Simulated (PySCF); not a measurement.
AcF from Hartree–Fock to correlated methods

State: singlet, about 0.1 electrons in the 5f shell (Mulliken). Set-up: Ac ANO-RCC-VDZP, F ANO-RCC-VDZP; spin-free X2C with a Gaussian nucleus (PySCF 2.14). De refers to Ac (6d1 7s2) + F in their high-spin ground configurations, without counterpoise correction. A positive dipole means Ac(−)F(+).

```tsv
Level	Re (Å)	ωe (cm⁻¹)	De (eV)	μ (D)
RHF	2.170	498	n/a	-2.81
RHF-MP2	2.146	515	n/a	n/a
RHF-SCS-MP2	2.152	511	n/a	n/a
RHF-CCSD	2.151	511	6.81	n/a
RHF-CCSD(T)	2.149	513	6.86	n/a
PBE	2.138	519	7.01	-2.67
BLYP	2.159	507	6.96	-2.87
r²SCAN	2.137	526	n/a	-2.67
r²SCANh	2.134	528	n/a	-2.72
PBE0	2.130	527	6.70	-2.72
ωB97X	2.148	513	7.06	-2.78
```

The bond length runs from 2.130 Å (PBE0) to 2.170 Å (RHF). De spans 6.70 eV (PBE0, global hybrid GGA) to 7.06 eV (ωB97X, range-separated hybrid).

Correlated steps freeze 35 core orbitals. Correlated levels converge slowly with the basis: in double zeta they bind strong bonds too weakly, by up to about 1 eV, and carry superposition errors of some tenths. Spin–orbit coupling is left out, which matters for elements this heavy, above all for dissociation energies. Where the molecule has an RHF reference, its open-shell atoms are computed with UHF.

The whole job (state search and all levels along the bond) took about 22 min on 2 threads of Arm Neoverse V2 (shared host), peak memory 2.3 GiB.
